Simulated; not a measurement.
Reactions of `C[CH](C)[Sn][NH2]`.

Program: an electronic-structure code. Geometries: PBE0-D4/def2-TZVP. ΔE: electronic, gas phase. CCSD(T)/CBS is the MP2 limit (def2-TZVPP, def2-QZVPP) plus CCSD(T) − MP2 in def2-TZVPP, frozen cores. This one scheme is used for every species, atoms too. For atomizations the MP2-based limit and the directly extrapolated one differ by several kJ/mol either way, and by 10 to 25 for some Ge, Se and Sn compounds, so smaller differences from it don't rank the levels. Functionals use def2-TZVPP. No spin–orbit coupling; open shells (•) take unrestricted orbitals. Spin–orbit coupling would lower the free atoms: a little for C; strongly for Sn. def2 core potentials past Kr. Bonds to Sn are less sure, by a few kJ/mol each and by 10 to 20 or more in all where they break to atoms, as the def2 sets lack core-valence functions. One conformer a species, not always the lowest.

```json
{"reaction": "`C[CH](C)[Sn][NH2]` + H₂O → `[NH2][Sn][OH]` + `CCC`", "CCSD/CBS(def2) (eV)": "-1.08", "ωB97X-V (eV)": "-1.17", "PBE0-D4 (eV)": "-1.05", "HF/CBS(def2) (eV)": "-1.36", "CCSD(T)/CBS(def2) (eV)": "-1.04"}
{"reaction": "`C[CH](C)[Sn][NH2]` + NH₃ → `[NH2][Sn][NH2]` + `CCC`", "CCSD/CBS(def2) (eV)": "-0.77", "ωB97X-V (eV)": "-0.82", "PBE0-D4 (eV)": "-0.73", "HF/CBS(def2) (eV)": "-1.02", "CCSD(T)/CBS(def2) (eV)": "-0.73"}
{"reaction": "`C[CH](C)[Sn][NH2]` → 3 C• + 9 H• + N• + Sn•", "CCSD/CBS(def2) (eV)": "52.03", "ωB97X-V (eV)": "52.76", "PBE0-D4 (eV)": "52.78", "HF/CBS(def2) (eV)": "37.96", "CCSD(T)/CBS(def2) (eV)": "52.79"}
{"reaction": "`C[CH](C)[Sn][NH2]` + `NBF` → `CNBF` + `C[CH2][Sn][NH2]`", "CCSD/CBS(def2) (eV)": "0.31", "ωB97X-V (eV)": "0.28", "PBE0-D4 (eV)": "0.30", "HF/CBS(def2) (eV)": "0.18", "CCSD(T)/CBS(def2) (eV)": "0.33"}
{"reaction": "`C[CH](C)[Sn][NH2]` + `CCC` → `C[CH](C)[Sn][CH](C)C` + NH₃", "CCSD/CBS(def2) (eV)": "0.90", "ωB97X-V (eV)": "0.97", "PBE0-D4 (eV)": "0.91", "HF/CBS(def2) (eV)": "1.12", "CCSD(T)/CBS(def2) (eV)": "0.88"}
{"reaction": "`C[CH](C)[Sn][NH2]` + `OC(=S)S` → `CSC(O)=S` + `C[CH2][Sn][NH2]`", "CCSD/CBS(def2) (eV)": "0.07", "ωB97X-V (eV)": "0.05", "PBE0-D4 (eV)": "0.03", "HF/CBS(def2) (eV)": "0.05", "CCSD(T)/CBS(def2) (eV)": "0.05"}
{"reaction": "`C[CH](C)[Sn][NH2]` + H₂S → `[NH2][Sn][SH]` + `CCC`", "CCSD/CBS(def2) (eV)": "-1.49", "ωB97X-V (eV)": "-1.51", "PBE0-D4 (eV)": "-1.54", "HF/CBS(def2) (eV)": "-1.73", "CCSD(T)/CBS(def2) (eV)": "-1.46"}
```

Largest T1 diagnostic: 0.017, for `OC(=S)S`.

Wall times of runs on species here (3 to 21 atoms): PBE0-D4/def2-TZVPP single point (14 runs), 0.2 to 5.5 s each on 2 to 4 threads, plus one NVIDIA H100 GPU for one of the runs; CCSD(T)/def2-QZVPP single point (5 runs), 1.4 s to 2.8 min each on 2 threads, plus one NVIDIA H100 GPU for one of the runs; MP2/def2-QZVPP single point (9 runs), 4.1 to 48 s each on 2 to 4 threads, plus one NVIDIA H100 GPU for one of the runs; PBE0-D4/def2-TZVP vibrational analysis (12 runs), 0.8 s to 5.3 min each on 2 to 4 threads. They ran on various AMD EPYC and Arm Neoverse processors (where recorded). Some hosts and some GPUs were shared, and the program was a development build.
